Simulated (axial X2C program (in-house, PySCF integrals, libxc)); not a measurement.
The numbers below are computed, except where a source is named.
TsF: input and output of an EOM-EE-CCSD run

Program: an in-house all-electron X2C program for linear molecules (integrals from PySCF).

Input and command:
```json
{"zs": [117, 9], "q": 0, "bas": ["dyall-acv3z", "dyall-av3z"], "r0": 2.29, "eom": "ee", "thr": -1.0, "nmax": 88}
```
```bash
python soeom.py task.json out
```

Keys: zs atomic numbers; q charge; bas basis sets; r0 starting distance in Å; eom kind of EOM run; thr threshold in hartree for freezing inner shells (an s shell follows its p shell); nmax most natural virtual spinors.

Output at R = 2.222 Å (near the PBE0 minimum at charge 0 of the determinant lowest at the starting distance; the state shown can have its own minimum elsewhere), reference TsF:

```
two-component X2C + atomic mean field  HF
basis functions 252  fitting functions 1231  grid points 5081
iter        total energy     max residual
   1     -53487.431774908     1.71e+01
   2     -53489.598908737     2.49e-02
   3     -53489.608679860     1.96e-02
   4     -53489.615797946     2.78e-03
   5     -53489.615987493     4.41e-04
   6     -53489.616004882     3.42e-04
   7     -53489.616009980     1.55e-04
   8     -53489.616013071     5.74e-05
   9     -53489.616013346     1.29e-05
  10     -53489.616013357     2.74e-06
  11     -53489.616013357     9.81e-07
converged
one-electron -71930.51403708  Coulomb 19049.20882400  exact exchange -785.75599435  xc functional 0.00000000  nuclear repulsion 250.77569896  atomic mean-field constant -73.33050489
correlated 14  virtual 276  natural virtual 88  E(MP2) -0.373901285  MP2 remainder -0.074397622
iter   CCSD correlation   residual
   1     -0.292849124   1.43e-01
   2     -0.300915550   8.18e-02
   3     -0.304382253   3.03e-02
   4     -0.304667824   1.50e-02
   5     -0.304629202   6.93e-03
   6     -0.304650405   3.08e-03
   7     -0.304645820   1.19e-03
   8     -0.304626490   5.35e-04
   9     -0.304637078   2.61e-04
  10     -0.304634112   1.38e-04
  11     -0.304635353   6.87e-05
  12     -0.304635432   3.48e-05
  13     -0.304635327   1.43e-05
  14     -0.304635315   6.43e-06
(T) -0.007803384  T1 0.0290  D1 0.0673  max T2 0.065
EOM-EE-CCSD roots
2*Omega      energy/Eh   energy/eV  one-particle weight
    0       0.17804139      4.8448      0.119
    0       0.18511453      5.0372      0.926
    0       0.19319827      5.2572      0.853
    0       0.20220033      5.5022      0.925
    0       0.21736100      5.9147      0.975
    2       0.04498022      1.2240      0.973
    2       0.15370478      4.1825      0.966
    2       0.18811868      5.1190      0.924
    2       0.19914640      5.4190      0.968
    4       0.04107474      1.1177      0.974
    4       0.14553495      3.9602      0.974
    4       0.19933486      5.4242      0.966
    6       0.21748972      5.9182      0.976
```
T1 in the output is the amplitude norm over the root of the electron number; divide by √2 for the Lee–Taylor value.

Reference electrons by ω block (each with its −ω partner): 1/2: 34, 3/2: 19, 5/2: 8, 7/2: 2. Root energies count from the CCSD energy of the reference. All roots sought are printed; those with a small one-particle weight need a further excitation, are placed far too high, and may in truth lie low or lowest. Inner shells are frozen, and levels at this size can be off by some tenths of an eV.

A run of the calculation behind this (2 atoms in its input) took 74 s on one thread of Intel Xeon at 2.3 GHz. The host was shared with other jobs, which can slow a run.
